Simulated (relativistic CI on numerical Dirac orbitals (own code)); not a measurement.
**Level scheme of Ts48+**

Computed by Dirac-Coulomb-Breit CI, separate exchange-only KLI orbitals for each configuration, QED by a radiative potential, unscaled Slater integrals (own radial code, finite nucleus).

Configurations in the expansion (outside the closed core [Kr] 4d10 4f14): 5s²5p⁶5d, 5s²5p⁶5f, 5s²5p⁵5d², 5s²5p⁶5g, 5s²5p⁶6s, 5s²5p⁵5d5f, 5s5p⁶5d², 5s²5p⁵5d5g, 5s²5p⁶6p, 5s5p⁶5d5f, 5s²5p⁵5d6s, 5s²5p⁶6d, 5s5p⁶5d5g, 5s²5p⁶6f, 5s²5p⁵5d6p, 5s²5p⁶7s, 5s²5p⁶6g, 5s²5p⁶7p, 5s5p⁶5f6s, 5s²5p⁵5d6d, 5p⁶5d³, 5p⁵5d⁴, 5p⁵5d³5f, 5p⁶5d5f², 5p⁶5f³, 5p⁵5d²5f², 5p⁶5f²5g, 5p⁶5f²6s, 5p⁵5d5f³, 5s5p⁶5f², 5s5p⁵5f³. Double excitations out of closed p, d and f shells are left out; levels of such configurations are missing from the list, as are those of other unlisted configurations, and high levels can miss mixing partners. These lack a partner that the ground configuration has and come out too high: 5s²5p⁵5d5g, 5s²5p⁵5d6s, 5s²5p⁵5d6p, 5s²5p⁵5d6d, 5s²5p⁶6p.

The lowest level is 5s²5p⁶5d ²D3/2, with 100 % of that term; Hund's rules for 5s²5p⁶5d give ²D with J = 3/2, in agreement.

| No. | Configuration | Term | J | E (eV) | % | Next component (%) | Lifetime (s) |
| --- | --- | --- | --- | --- | --- | --- | --- |
| 1 | 5s²5p⁶5d | ²D | 3/2 | 0.000 | 100 |  |  |
| 2 | 5s²5p⁶5d | ²D | 5/2 | 54.768 | 100 |  | 1.08e-06 |
| 3 | 5s²5p⁵5d² | ⁴D° | 3/2 | 180.865 | 35 | 26 ⁴F° | 1.20e-10 |
| 4 | 5s²5p⁵5d² | ⁴D° | 1/2 | 182.912 | 79 | 19 ²P° | 2.27e-11 |
| 5 | 5s²5p⁵5d² | ⁴F° | 5/2 | 184.678 | 33 | 24 ²D° | 3.64e-11 |
| 6 | 5s²5p⁵5d² | ²G° | 7/2 | 185.752 | 35 | 28 ⁴G° | 1.19e-08 |
| 7 | 5s²5p⁵5d² | ²P° | 3/2 | 193.721 | 35 | 19 ⁴P° | 1.20e-10 |
| 8 | 5s²5p⁵5d² | ⁴D° | 5/2 | 232.646 | 47 | 22 ⁴P° | 6.89e-10 |
| 9 | 5s²5p⁵5d² | ⁴G° | 9/2 | 235.727 | 69 | 20 ²G° | 8.66e-07 |
| 10 | 5s²5p⁵5d² | ⁴F° | 7/2 | 236.628 | 42 | 33 ⁴D° | 3.90e-11 |
| 11 | 5s²5p⁵5d² | ⁴D° | 3/2 | 238.669 | 46 | 34 ²D° | 2.32e-11 |
| 12 | 5s²5p⁵5d² | ⁴P° | 5/2 | 238.916 | 36 | 35 ²F° | 4.04e-11 |
| 13 | 5s²5p⁵5d² | ²H° | 11/2 | 239.979 | 74 | 26 ⁴G° | 2.88e-04 |
| 14 | 5s²5p⁵5d² | ²G° | 7/2 | 240.638 | 45 | 31 ²F° | 1.13e-09 |
| 15 | 5s²5p⁵5d² | ²S° | 1/2 | 242.521 | 36 | 29 ⁴P° | 1.79e-07 |
| 16 | 5s²5p⁵5d² | ²G° | 7/2 | 245.074 | 33 | 32 ²F° | 1.16e-10 |
| 17 | 5s²5p⁵5d² | ⁴D° | 5/2 | 245.425 | 46 | 41 ²D° | 1.24e-10 |
| 18 | 5s²5p⁵5d² | ⁴S° | 3/2 | 246.697 | 37 | 29 ²D° | 8.87e-11 |
| 19 | 5s²5p⁵5d² | ²G° | 9/2 | 247.578 | 65 | 20 ²H° | 1.51e-05 |
| 20 | 5s²5p⁵5d² | ²F° | 5/2 | 255.750 | 68 | 18 5s²5p⁶5f ²F° | 8.29e-13 |
| 21 | 5s²5p⁵5d² | ²D° | 3/2 | 261.252 | 47 | 24 ⁴F° | 3.41e-13 |
| 22 | 5s²5p⁵5d² | ²P° | 1/2 | 266.196 | 76 | 19 ⁴D° | 3.07e-13 |
| 23 | 5s²5p⁵5d² | ⁴G° | 11/2 | 290.101 | 74 | 26 ²H° | 6.11e-07 |
| 24 | 5s²5p⁵5d² | ²F° | 7/2 | 291.287 | 37 | 29 ⁴D° | 9.43e-11 |
| 25 | 5s²5p⁵5d² | ²D° | 5/2 | 292.736 | 54 | 18 ⁴P° | 2.06e-10 |
| 26 | 5s²5p⁵5d² | ⁴F° | 9/2 | 294.710 | 51 | 42 ²G° | 5.27e-07 |
| 27 | 5s²5p⁵5d² | ²P° | 1/2 | 298.472 | 59 | 27 ²S° | 4.66e-11 |
| 28 | 5s²5p⁶5f | ²F° | 5/2 | 299.892 | 78 | 12 5s²5p⁵5d² ²F° | 1.94e-13 |
| 29 | 5s²5p⁵5d² | ²F° | 7/2 | 301.706 | 39 | 30 ⁴D° | 1.05e-09 |
| 30 | 5s²5p⁵5d² | ²P° | 3/2 | 307.554 | 56 | 22 ²D° | 3.60e-08 |

Energies count from the lowest computed level; ° marks odd parity; lifetimes are radiative, by E1, M1, E2, M2, E3 decay to levels of this space only.

The mean weight of the leading LS term, summed over parents, in these 30 levels is 54 %, and that of the leading jj configuration (from the same eigenvectors) 96 %, so jj coupling describes them better and the LS labels are nominal.

At this charge energies of transitions that change n are usually good to better than 1 %, and those within a shell (Δn = 0) to a few per cent.

LS names give the leading component of a level, which can be under half, so a name can repeat, a term be missing and a line seem to break the LS rules.

The run behind this needed 10 s (wall time) on one thread of Intel Xeon 6975P-C (Granite Rapids). The host was shared, so the time is rough.
